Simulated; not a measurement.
Reactions of `[SeH]C1=NCO1`.

Calculated with an electronic-structure code (gas phase, PBE0-D4/def2-TZVP geometries, no zero-point term in ΔE). CBS: MP2 limit from def2 TZ/QZ plus the TZ coupled-cluster correction, frozen cores. This one scheme is used for every species, atoms too. DFT in def2-TZVPP. Open shells (•) are unrestricted, without spin–orbit coupling. Spin–orbit coupling would lower the free atoms: a little for C, O; clearly for Se. Elements past krypton have def2 core potentials. For Ge, Se, Sn outer-core shells are correlated without core-valence functions, so the limit isn't a true one: a few kJ/mol of doubt a bond, and 10 to 20 or more in all where bonds break to atoms. Scalar relativity is left out up to krypton. One conformer a species, not always the lowest.

| reaction | PBE-D4 (eV) | B2PLYP (eV) |
| --- | --- | --- |
| `[SeH]C1=NCO1` + H₂Se → `[SeH][SeH]` + `C1=NCO1` | -0.33 | -0.34 |
| `[SeH]C1=NCO1` → 2 C• + 3 H• + N• + O• + Se• | 33.31 | 31.20 |
| `[SeH]C1=NCO1` + PH₃ → `P[SeH]` + `C1=NCO1` | -0.46 | -0.47 |
| `[SeH]C1=NCO1` + `[Cl][GeH2][Cl]` → `[Cl][GeH]([Cl])[SeH]` + `C1=NCO1` | -0.91 | -0.93 |
| `[SeH]C1=NCO1` + `FC1C=N1` → `FC1([SeH])C=N1` + `C1=NCO1` | 0.22 | 0.22 |
| `[SeH]C1=NCO1` + `[Cl][SnH2][Cl]` → `[Cl][SnH]([Cl])[SeH]` + `C1=NCO1` | -1.09 | -1.13 |
| `[SeH]C1=NCO1` + HCl → `ClC1=NCO1` + H₂Se | 0.15 | 0.18 |
| `[SeH]C1=NCO1` + `C=CCN` → `C=C([SeH])CN` + `C1=NCO1` | -0.11 | -0.06 |
| `[SeH]C1=NCO1` + H–F → `FC1=NCO1` + H₂Se | 0.12 | 0.11 |

(1) Give the CCSD(T)/CBS values in the same order. (An estimate is asked.)

Largest T1 diagnostic: 0.015, for `C1=NCO1`.

Results:

(1) The program gave: -0.33, 31.53, -0.51, -0.97, 0.19, -1.22, 0.21, -0.11, 0.23 eV.

Wall times of runs on species here (2 to 12 atoms): PBE-D4/def2-TZVPP single point (18 runs), 0.2 to 3.7 s each; PBE0-D4/def2-TZVPP single point (18 runs), 0.15 to 4.7 s each; PBE0-D4/def2-TZVP relaxation (18 runs), 0.65 to 57 s each; CCSD(T)/def2-TZVPP single point (18 runs), 0.25 s to 7.2 min each; PBE0-D4/def2-TZVP vibrational analysis (16 runs), 1.2 s to 2.1 min each. They ran on 2 to 4 threads of various AMD EPYC, Arm Neoverse and Intel Xeon processors (where recorded). Some hosts were shared, and the program was a development build.
